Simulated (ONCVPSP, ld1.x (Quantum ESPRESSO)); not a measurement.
# Hardness and transferability of assorted potentials

Generated with ld1.x 7.5 (TM, RRKJ, ultrasoft, PAW), atompaw 4.2 or ONCVPSP 4.0.1. The cutoff is in Ry: for ld1.x and atompaw files where the sum of valence levels is converged to 10 mRy in a Bessel basis, for ONCV files where the hardest occupied wave has 1 mHa per electron of residual kinetic energy. The error is the largest all-electron minus pseudo excitation energy over each file’s own four to seven test configurations (ionisations up to +4, promotions, holes and added fractions of an electron), all of which were solved. The labels leave out finer settings (local radius, basis sizes, second energies), which also bear on the numbers. Spin-polarised tests are not counted. The rows are a selection from randomly drawn settings: files with unsolved tests, undetermined cutoffs or missed reference levels are left out.

A true bound ghost makes a file unfit for plane-wave use even where its test errors are small: the radial tests pick states by their node count and pass the ghost by.

```csv
element,potential,cutoff (Ry),largest error (meV),bound ghosts
Al,"ultrasoft, LDA (PZ), non-relativistic, rc 2.50/1.65/2.35 (spd), local smoothed, core correction yes, reference 3s1.5 3p0",6,-11,p
V,"ONCV, PBEsol, fully relativistic, rc 2.70/1.35/1.95/2.20 (spdf), local smoothed, core correction yes, reference 3p6 3d3 4s2, qcut 2.7/11/8.9/5.1, projectors 3/2/1/1",55,+158,none
Sr,"ONCV, PBE, scalar-relativistic, rc 2.70/3.24/2.70 (spd), local d, core correction yes, reference 4s2 4p6 5s1.5 5p0.5, qcut 5/3.7/4.4, projectors 2/2/0",11,-26,none
Cs,"ONCV, PBE, scalar-relativistic, rc 2.85/3.15/2.85 (spd), local d, core correction no, reference 5s2 5p6 6s1, qcut 3.6/4.1/3.6, projectors 2/2/0",9,-27,none
Fr,"ONCV, PBE, scalar-relativistic, rc 2.75/3.75/3.20 (spd), local smoothed, core correction yes, reference 6s2 6p6 7s0.5 7p0.5, qcut 4.1/3.3/2.7, projectors 2/2/3",12,-0.3,none
Pa,"ONCV, PBEsol, scalar-relativistic, rc 2.80/2.70/3.85/1.55 (spdf), local smoothed, core correction no, reference 5f2 6s2 6p6 6d1 7s1.75, qcut 3.3/4.9/3.4/11, projectors 3/2/2/2",92,-14,none
```

Problem. Fill in the row for Be: ONCV, PW91, scalar-relativistic, rc 0.85/0.85 (sp), local p, core correction no, reference 1s2 2s2, qcut 17.6/9.3, projectors 2/0.

Solution. cutoff 201 Ry, largest error +3.3 meV, bound ghosts: none.

Cost: 7 timed runs behind this took 2.3 to 12 s of wall time each (median 4.3 s), on one thread (processor not recorded).
